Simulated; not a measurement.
Species: a nucleus of charge 87.1 with 86 electrons. Configuration: [Rn].

Method: scalar-relativistic Kohn-Sham, BLYP, spin-polarised, spherical densities, point nucleus; computed with a radial shooting solver on a logarithmic mesh with Libxc functionals.

Energy parts (hartree):
total: -24330.5394
kinetic: 28049.1765
electron-nucleus: -61128.4801
Hartree: 9178.4792
exchange-correlation: -429.7149

Orbitals (lengths in bohr, moments of r in powers of bohr; <r^-3> diverges for s and p1/2):
orbital,occ.,eigenvalue (hartree),<r^-3>
1s,2,-3737.954,-
2s,2,-684.2978,-
2p,6,-578.0208,37800
3s,2,-169.0420,-
3p,6,-139.1165,8976
3d,10,-111.0247,1044
4s,2,-41.10617,-
4p,6,-31.31702,2286
4d,10,-20.75070,239.0
4f,14,-9.28468,51.41
5s,2,-8.43696,-
5p,6,-5.54257,490.2
5d,10,-2.36877,38.70
6s,2,-1.28126,-
6p,6,-0.67173,62.95

The highest occupied level is 6p at -18.279 eV. Summed over all electrons, <r^2> = 64.75 bohr^2, which gives a Langevin (diamagnetic) susceptibility term of -51.3 x 10^-6 cm^3/mol. The density falls to 0.001 e/bohr^3 at r = 4.19 bohr.

Time and hardware: the run behind this took 0.39 s on one thread (processor not recorded).
